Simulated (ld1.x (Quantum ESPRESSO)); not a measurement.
# Pseudopotential generation for iodine: TM, PBE, scalar-relativistic.

```
Element                 : I
Generator               : ld1.x (Quantum ESPRESSO) 7.5
Type                    : norm-conserving Troullier–Martins (Kleinman–Bylander form)
Functional              : PBE
Relativity              : scalar-relativistic
Frozen core             : [Ar] 3d10 4s2
Valence charge          : 23
Reference configuration : 4p6 4d10 5s1 5p6
Partial waves           : 5s (bound): rc 1.35 bohr; 4p (bound): rc 1.05 bohr; 4d (bound): rc 1.45 bohr
Local potential         : all-electron potential smoothed inside 0.85 bohr (lloc = -2)
Core correction         : Bessel-smoothed model core inside 0.75 bohr
```

Occupied shells without a wave of their own: 5p. They enter only through the test configuration that unscreens the potential, and ld1.x also counts them in the model core charge.

All-electron outer shells of the reference configuration (PBE, scalar-relativistic, ld1.x):

| shell | level (eV) | outermost node (bohr) | outermost maximum (bohr) |
| --- | --- | --- | --- |
| 3d | -607.37 | – | 0.23 |
| 4s | -181.97 | 0.37 | 0.68 |
| 4p | -128.93 | 0.37 | 0.72 |
| 4d | -51.59 | 0.35 | 0.78 |
| 5s | -18.13 | 0.88 | 1.70 |
| 5p | -7.62 | 0.96 | 2.02 |

Results:

| Property | Result |
| --- | --- |
| Cutoffs needed | 160 Ry and 230 Ry (the cutoffs (Ry, on a coarse ladder) from which the occupation-weighted sum of valence levels, in a spherical-Bessel basis at the reference potential, stays within 10 and 1 mRy of its value at 400 Ry) |
| Ghost test | ghost state, extra bound levels that the all-electron valence spectrum of the same l lacks: s at -184.6 eV; a true bound ghost makes a file unfit for plane-wave use (spherical-Bessel basis up to 400 Ry, 20 bohr box) |
| Largest excitation error | -2887 meV (all-electron minus pseudo) for 4p6 4d10 5s2 5p2, out of 7 test configurations |

Note: ghost state, extra bound levels that the all-electron valence spectrum of the same l lacks: s at -184.6 eV. A true bound ghost makes a file unfit for plane-wave use. ld1.x takes every shell without a wave as core, so the model core holds the 5p electrons as well and exchange and correlation see them twice. This cancels in the reference configuration, but the file is broken for other ones, and its errors say nothing about a proper core correction.

Generation and tests took about 2.6 s on one core of a shared server CPU.
